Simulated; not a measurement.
Task: Spin polarisation of the 6d4 shell in Bh+. Start: [Rn] 5f14 6d(up 2, down 2) 7s2; electrons of 6d are moved from spin down to spin up, other shells keep equal spins. Calculated with a radial shooting solver on a logarithmic mesh with Libxc functionals: non-relativistic Kohn-Sham, LDA (Slater exchange, Perdew-Wang correlation), spin-polarised, spherical densities, point nucleus. Estimate the energy gained and the exchange splitting at a moment of 4 Bohr magnetons.

Result: At moment 4 the spin-polarisation energy is -2.081 eV and the 6d exchange splitting 2.101 eV, that is 0.525 eV per Bohr magneton; E = -I m^2/4 would give I = 0.520 eV.

Of two timed runs behind this, the shorter took 0.22 s of wall time and the longer 0.27 s, on one thread (processor not recorded).
